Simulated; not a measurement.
input.yaml

```yaml
crystal:
  periodic: [false, false, false]
  atoms:
    - { symbol: W, position_ang: [0.0, 0.0, 0.0] }
    - { symbol: H, position_ang: [0.0, 0.0, 2.07] }
    - { symbol: H, position_ang: [1.72, 0.0, 0.0] }
    - { symbol: Cl, position_ang: [0.0, 2.39, 0.0] }
    - { symbol: Cl, position_ang: [-2.39, 0.0, 0.0] }
    - { symbol: Cl, position_ang: [0.0, -2.39, 0.0] }
    - { symbol: Cl, position_ang: [0.0, 0.0, -2.39] }
    - { symbol: Br, position_ang: [-2.046, 1.7977, 0.905] }
    - { symbol: H, position_ang: [-0.7554, 0.6637, 2.129] }
basis:
  gaussian: { orbitals: def2-SVP }
hamiltonian:
  xc: hf
relax:
  f_tol: 0.15
  max_steps: 25
  restrain:
    - { distance: [0, 7], at: 2.57, k: 30.0 }
    - { distance: [8, 1], at: 0.66, k: 30.0 }
    - { distance: [0, 1], at: 2.92, k: 30.0 }
    - { distance: [8, 7], at: 2.75, k: 30.0 }
```

Command:

```bash
$ dft run input.yaml --threads 4 --pin off --max-ram 5120MiB --backend cpu --events-out ev --progress --plain --runs-dir out
```

Hardware: 4 threads of Arm Neoverse V1, on a shared host.

Task: Roughly how long does this run take, and how much memory?

Result: 2.6 min, with a peak of 0.63 GiB, for 25 ionic steps.
